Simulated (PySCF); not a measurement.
An unknown gives this computed stick spectrum. Theory: TDDFT CAM-B3LYP/def2-SVPD, vertical, gas phase, core orbitals frozen in the response (PySCF). Geometries: GFN2-xTB, one conformer each.

| state | E (eV) | f |
| --- | --- | --- |
| S1 | 6.29 | 0.027 |
| S2 | 7.27 | 0.0064 |
| S3 | 7.44 | 0.0021 |
| S4 | 7.75 | 0.0020 |
| S5 | 8.01 | 0.027 |
| S6 | 8.10 | 0.108 |
| S7 | 8.20 | 0.031 |
| S8 | 8.56 | 0.045 |

Triplets computed (Tamm–Dancoff): 6.01, 7.10, 7.26 eV.

Orbital energies (eV): HOMO-3 -11.08, HOMO-2 -10.77, HOMO-1 -10.42, HOMO -8.26, LUMO 1.15, LUMO+1 1.55, LUMO+2 2.04.

Question: Which structure fits?
A. `O=CNC1C=C1`
B. `C[C@H](C#N)C=O`
C. `C[C@H](N)C[SiH3]`
D. `o1cc(cc1)N`

Answer: C. Its S1, at 6.29 eV, is the highest among the candidates; the nearest of the others has S1 at 5.41 eV. S1 is HOMO→LUMO (62%), HOMO→LUMO+1 (18%), HOMO→LUMO+3 (12%). Löwdin shares by element: HOMO nitrogen 59%, carbon 20% or more, hydrogen 6% or more (atoms not listed hold the other 16%); LUMO silicon 27%, carbon 18% or more, hydrogen 8% or more (atoms not listed hold the other 47%). At the same level the other candidates give, for their lowest levels:
- `O=CNC1C=C1`: 5.41 eV (f 0.023); 5.65 eV (f 0.005); 6.59 eV (f 0.018); 6.69 eV (f 0.041); 7.02 eV (f 0.111); T1 4.35 eV; HOMO -8.50, LUMO 0.56 eV
- `C[C@H](C#N)C=O`: 4.28 eV (f 0.000); 7.25 eV (f 0.003); 7.60 eV (f 0.014); 7.79 eV (f 0.009); 7.93 eV (f 0.008); T1 3.66 eV; HOMO -9.74, LUMO -0.51 eV
- `Nc1ccoc1`: 5.38 eV (f 0.003); 5.60 eV (f 0.081); 6.22 eV (f 0.001); 6.48 eV (f 0.012); 6.69 eV (f 0.029); T1 3.79 eV; HOMO -7.10, LUMO 1.37 eV

Shape of the structure used: `[CH3:1][C@H:2]([NH2:3])[CH2:4][SiH3:5]`: C1–C2–C4–Si5 -62°, H–N3–C2–C1 179°, H–N3–C2–C1 -62°.

Run times: 4 timed runs behind this (TDDFT CAM-B3LYP/def2-SVPD; inputs of 11 to 16 atoms) needed 13 to 36 s of wall time each, on one thread of Intel Xeon 6975P-C or Intel Xeon Platinum 8375C (where recorded). Some hosts were shared with other jobs.
